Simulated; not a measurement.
Me2Al(BH4) (C2H10AlB). The state is a singlet with charge 0. Geometry r2SCAN-D4/def2-SVP, basis def2-TZVP.

| run | HOMO (eV) | LUMO (eV) |
| --- | --- | --- |
| A | -8.08 | -0.38 |
| B | -7.07 | -0.85 |
| C | -6.80 | -1.22 |
| D | -7.87 | -0.57 |
| E | -9.28 | 0.49 |
| F | -8.26 | -0.17 |

B3LYP takes the VWN-RPA correlation.

Q: The runs used B3LYP, BHLYP, PBE, PBE0, r2SCAN, r2SCAN0. Estimate which is which.

A: A PBE0 (25 % exact exchange); B r2SCAN (0 % exact exchange); C PBE (0 % exact exchange); D B3LYP (20 % exact exchange); E BHLYP (50 % exact exchange); F r2SCAN0 (25 % exact exchange). Exact exchange lowers occupied and raises empty levels; among semilocal functionals meta-GGAs tend to open the gap a little, and such runs are hard to tell apart. The gap grows from 5.59 eV (PBE) to 9.78 eV (BHLYP).

Run times: 6 timed runs behind this (inputs of 14 atoms) took 1.2 to 2.8 s of wall time each (median 2.1 s), on 4 threads of Arm Neoverse V2. Among them: r2SCAN-D4/def2-TZVP single point, 2.5 s. The hosts were shared, so the times are rough. The program was a development build.
